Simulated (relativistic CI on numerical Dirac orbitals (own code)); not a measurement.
**Electric-dipole lines of Mt⁷⁰⁺**

Calculated at this level of theory: Dirac-Coulomb-Breit CI, KLI orbitals optimised for each configuration, model QED, unscaled Slater integrals (own radial code, finite nucleus).

Configurations in the expansion (outside the closed core [Ar] 3d10): 4s2.4p6.4d3, 4s2.4p6.4d2.4f, 4s2.4p5.4d4, 4s2.4p5.4d3.4f, 4s.4p6.4d4, 4s.4p6.4d3.4f, 4s2.4p6.4d.4f.5s, 4s2.4p6.4d2.5s, 4s2.4p6.4d2.5p, 4s2.4p5.4d3.5s, 4s2.4p6.4d2.5f, 4s2.4p6.4d.5s.5p, 4s.4p6.4d2.4f.5s, 4p6.4d4.4f, 4s2.4p6.4d2.6s, 4s2.4p6.4d2.6p, 4s2.4p6.4d2.6f, 4s2.4p6.4d2.7p, 4s2.4p6.4d.4f2, 4s2.4p6.4f3, 4s2.4p5.4d.4f3, 4s.4p6.4d.4f3, 4s2.4p6.4f2.5s, 4p6.4d5, 4p5.4d6, 4p5.4d5.4f, 4s2.4p6.4d.5s2, 4s2.4p6.4f.5s2, 4s2.4p5.4d.4f.5s2, 4s.4p6.4d.4f.5s2. Double excitations out of closed p, d and f shells are left out; levels of such configurations are missing from the list, as are those of other unlisted configurations, and high levels can miss mixing partners. These lack a partner that the ground configuration has and come out too high: 4s2.4p6.4d2.5p, 4s2.4p5.4d3.5s, 4s2.4p6.4d2.5f, 4s2.4p6.4d2.6s, 4s2.4p6.4d2.6p.

```
λ vac (Å)                      Lower                          Upper   A (s⁻¹)  log gf  S velocity/length
   22.954     4s2.4p6.4d3 2D_3/2 [1]    4s2.4p6.4d2.4f 2F°_5/2 [46]  8.74e+12    0.62               0.90
   22.994     4s2.4p6.4d3 4F_5/2 [2]   4s2.4p6.4d2.4f 2D°_5/2 [115]  3.26e+12    0.19               0.89
   23.035     4s2.4p6.4d3 4F_5/2 [2]   4s2.4p6.4d2.4f 4G°_7/2 [113]  3.71e+12    0.37               0.90
   23.083     4s2.4p6.4d3 4P_3/2 [3]   4s2.4p6.4d2.4f 4F°_3/2 [118]  6.20e+12    0.30               0.90
   23.093     4s2.4p6.4d3 4F_5/2 [2]   4s2.4p6.4d2.4f 4D°_5/2 [112]  3.35e+12    0.21               0.89
   23.130     4s2.4p6.4d3 2D_3/2 [1]    4s2.4p6.4d2.4f 4F°_5/2 [42]  2.24e+12    0.03               0.89
   23.234     4s2.4p6.4d3 2H_9/2 [4]   4s2.4p6.4d2.4f 2H°_9/2 [116]  4.23e+12    0.53               0.87
   23.240     4s2.4p6.4d3 2D_3/2 [1]    4s2.4p6.4d2.4f 2D°_3/2 [41]  8.74e+12    0.45               0.89
   23.253     4s2.4p6.4d3 4P_3/2 [3]   4s2.4p6.4d2.4f 4D°_5/2 [112]  2.13e+12    0.01               0.89
   23.262     4s2.4p6.4d3 2G_7/2 [5]   4s2.4p6.4d2.4f 2H°_9/2 [116]  5.66e+12    0.66               0.90
   23.366     4s2.4p6.4d3 2G_7/2 [5]   4s2.4p6.4d2.4f 4G°_7/2 [113]  4.99e+12    0.51               0.87
   23.459     4s2.4p6.4d3 4F_7/2 [8]   4s2.4p6.4d2.4f 2F°_7/2 [198]  3.67e+12    0.38               0.90
   23.459     4s2.4p6.4d3 2H_9/2 [4]  4s2.4p6.4d2.4f 2I°_11/2 [111]  5.95e+12    0.77               0.94
   23.543     4s2.4p6.4d3 2D_5/2 [7]   4s2.4p6.4d2.4f 2D°_3/2 [130]  6.03e+12    0.30               0.90
   23.562     4s2.4p6.4d3 2D_5/2 [7]   4s2.4p6.4d2.4f 2D°_5/2 [129]  7.31e+12    0.56               0.87
   23.569    4s2.4p6.4d3 4P_5/2 [11]   4s2.4p6.4d2.4f 4P°_3/2 [205]  7.41e+12    0.39               0.90
   23.583     4s2.4p6.4d3 2H_9/2 [4]  4s2.4p6.4d2.4f 4H°_11/2 [110]  1.76e+12    0.25               0.94
   23.624     4s2.4p6.4d3 4F_7/2 [8]   4s2.4p6.4d2.4f 4G°_9/2 [195]  3.03e+12    0.40               0.90
   23.798     4s2.4p6.4d3 4F_9/2 [9]   4s2.4p6.4d2.4f 4G°_9/2 [195]  4.19e+12    0.55               0.87
   23.840     4s2.4p6.4d3 4F_9/2 [9]  4s2.4p6.4d2.4f 2H°_11/2 [194]  3.29e+12    0.53               0.94
   23.903     4s2.4p6.4d3 2D_5/2 [7]   4s2.4p6.4d2.4f 2G°_7/2 [121]  4.43e+12    0.48               0.92
   23.962     4s2.4p6.4d3 4F_5/2 [2]   4s2.4p6.4d2.4f 4D°_3/2 [105]  4.17e+12    0.16               0.89
   23.989     4s2.4p6.4d3 4P_3/2 [3]   4s2.4p6.4d2.4f 4P°_1/2 [107]  5.87e+12    0.01               0.88
   24.030    4s2.4p6.4d3 2F_5/2 [15]   4s2.4p6.4d2.4f 2G°_7/2 [202]  3.16e+12    0.34               0.94
   24.041     4s2.4p6.4d3 4F_5/2 [2]   4s2.4p6.4d2.4f 2F°_7/2 [103]  2.04e+12    0.15               0.92
   24.043    4s2.4p6.4d3 2D_3/2 [16]   4s2.4p6.4d2.4f 2F°_5/2 [217]  6.01e+12    0.50               0.89
   24.138   4s2.4p6.4d3 2H_11/2 [13]  4s2.4p6.4d2.4f 2H°_11/2 [194]  3.86e+12    0.61               0.86
   24.149    4s2.4p6.4d3 2F_7/2 [14]   4s2.4p6.4d2.4f 2G°_9/2 [199]  5.12e+12    0.65               0.92
   24.181  4s2.4p5.4d4 2H°_11/2 [26]   4s2.4p5.4d3.4f 4H_13/2 [334]  4.80e+12    0.77               0.91
   24.236   4s2.4p5.4d4 4F°_9/2 [25]   4s2.4p5.4d3.4f 4H_11/2 [324]  3.43e+12    0.56               0.89
   24.257   4s2.4p5.4d4 2G°_9/2 [31]   4s2.4p5.4d3.4f 2H_11/2 [362]  4.21e+12    0.65               0.89
   24.271   4s2.4p6.4d3 2H_11/2 [13]  4s2.4p6.4d2.4f 2I°_13/2 [192]  4.44e+12    0.74               0.97
   24.292     4s2.4p6.4d3 2G_7/2 [5]   4s2.4p6.4d2.4f 2F°_5/2 [106]  3.23e+12    0.23               0.88
   24.299     4s2.4p6.4d3 2H_9/2 [4]   4s2.4p6.4d2.4f 2G°_9/2 [104]  3.30e+12    0.47               0.87
   24.329     4s2.4p6.4d3 2G_7/2 [5]   4s2.4p6.4d2.4f 2G°_9/2 [104]  1.64e+12    0.16               0.97
   24.372     4s2.4p6.4d3 2H_9/2 [4]   4s2.4p6.4d2.4f 2F°_7/2 [103]  2.13e+12    0.18               0.89
   24.643     4s2.4p6.4d3 2D_3/2 [1]    4s2.4p6.4d2.4f 2P°_1/2 [38]  4.53e+12   -0.08               0.87
   25.063    4s2.4p6.4d3 2G_9/2 [18]      4s2.4p5.4d4 2F°_7/2 [255]  5.54e+12    0.62               0.85
   25.292   4s2.4p6.4d3 2H_11/2 [13]      4s2.4p5.4d4 2G°_9/2 [180]  4.67e+12    0.65               0.88
   25.416     4s2.4p6.4d3 4F_9/2 [9]      4s2.4p5.4d4 4D°_7/2 [176]  3.90e+12    0.48               0.84
   25.521    4s2.4p6.4d3 2F_7/2 [14]      4s2.4p5.4d4 2D°_5/2 [181]  3.97e+12    0.37               0.83
   25.742     4s2.4p6.4d3 2H_9/2 [4]       4s2.4p5.4d4 2F°_7/2 [94]  2.00e+12    0.20               0.87
   26.153    4s2.4p6.4d3 2G_9/2 [18]      4s2.4p5.4d4 4F°_9/2 [243]  4.43e+12    0.66               0.85
   26.304   4s2.4p6.4d3 2H_11/2 [13]     4s2.4p5.4d4 2H°_11/2 [170]  2.42e+12    0.48               0.75
   29.339    4s2.4p6.4d3 2G_9/2 [18]  4s2.4p6.4d2.4f 2H°_11/2 [225]  2.06e+12    0.50               1.02
```

Terms are leading LS components. Brackets give the number of a level in order of energy, since labels repeat. The list gives strong lines, with weight on those to low levels, among the lowest 400 of 9109 levels, so that lines to higher ones, which can be the strongest, are missing. Levels whose partners in the same complex of configurations lie outside the list can be far off, and so can their lines. Rates are taken at the computed energies, electric ones in the length gauge. A velocity-to-length ratio far from 1 marks an uncertain rate.

At this charge energies of transitions that change n are usually good to better than 1 %, and those within a shell (Δn = 0) to a few per cent.

LS names give the leading component of a level, which can be under half, so a name can repeat, a term be missing and a line seem to break the LS rules.

The run behind this needed 12 s of wall time on one thread of Intel Xeon Platinum 8488C (Sapphire Rapids). The host was shared, so the time is rough.
